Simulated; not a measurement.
Isoelectronic series with 52 electrons, each ion in its NIST ground configuration. Calculated with a radial shooting solver on a logarithmic mesh with Libxc functionals: scalar-relativistic Kohn-Sham, PBE, spin-polarised, spherical densities, finite nucleus; open shells are filled with parallel spins first (spin-orbit coupling, left out, can overturn this in heavy ions); Fermi nuclear charge, rms radius of each element as measured or else 0.836 A^(1/3) + 0.57 fm. Total energies (hartree) and orbital eigenvalues (eV):

ion	configuration	E (hartree)	4d down	4d up	4p down	4p up
Te	[Kr] 4d10 5s2 5p4	-6794.29625	-41.4533	-41.6430	-114.2504	-114.3585
Cs3+	[Kr] 4d10 5s2 5p4	-7784.4034	-103.6232	-103.9323	-190.3517	-190.5688
Ce6+	[Kr] 4d10 5s2 5p4	-8851.9641	-185.9117	-186.3228	-287.2759	-287.5935
Pm9+	[Kr] 4d10 4f3 5s2 5p1	-9998.7699	-259.7688	-262.9781	-374.8825	-378.0436
Gd12+	[Kr] 4d10 4f4 5s2	-11228.5500	-361.2250	-365.6244	-491.8730	-496.3487
Ho15+	[Kr] 4d10 4f4 5s2	-12541.1928	-487.9466	-492.8671	-635.6975	-640.7263
Yb18+	[Kr] 4d10 4f6	-13940.5195	-608.0587	-615.8707	-773.0508	-780.9989
Ta21+	[Kr] 4d10 4f6	-15426.5713	-764.9327	-773.3974	-949.3140	-957.9180
Os24+	[Kr] 4d10 4f6	-17001.9440	-938.1840	-947.2718	-1143.235	-1152.451
Au27+	[Kr] 4d10 4f6	-18669.3161	-1127.672	-1137.364	-1354.790	-1364.591
Pb30+	[Kr] 4d10 4f6	-20431.5377	-1333.329	-1343.613	-1584.048	-1594.418
At33+	[Kr] 4d10 4f6	-22291.9912	-1555.128	-1565.995	-1831.134	-1842.065
Ra36+	[Kr] 4d10 4f6	-24253.9135	-1793.075	-1804.520	-2096.225	-2107.713
Pa39+	[Kr] 4d10 4f6	-26322.4291	-2047.191	-2059.210	-2379.520	-2391.566
Pu42+	[Kr] 4d10 4f6	-28500.6860	-2317.522	-2330.114	-2681.263	-2693.870
Bk45+	[Kr] 4d10 4f6	-30796.4157	-2604.111	-2617.275	-3001.706	-3014.879
Fm48+	[Kr] 4d10 4f6	-33213.3761	-2907.030	-2920.767	-3341.147	-3354.893

Cost: 17 timed runs behind this took 0.19 to 3.1 s of wall time each (median 0.2 s), on one thread of Arm Neoverse V2. The hosts were shared with other jobs, which can slow a run.
